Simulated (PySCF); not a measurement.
B(F)2(Cl)(HOMe) (CH4BClF2O), SMILES CO.FB(F)Cl (of its parts, which are bonded in the computed structure), neutral, multiplicity 1.

Geometry: B3LYP-D3(BJ)/def2-SVP.

Calculation: PBE/def2-TZVP (PySCF).

Gas-phase values at a fixed geometry.

```yaml
total_energy: -800.24301 hartree
highest_occupied_level: -7.06 eV
lowest_empty_level: -1.01 eV
orbital_gap: 6.05 eV
dipole_moment: 5.42 D
quadrupole, principal values (traceless, Buckingham form, about the centre of nuclear charge): -7.17, -1.81, 8.98 D·Å
mean_static_polarisability: 46.7 bohr³ (6.92 Å³)
polarisability_principal_values: 40.5, 46.8, 52.9 bohr³
```
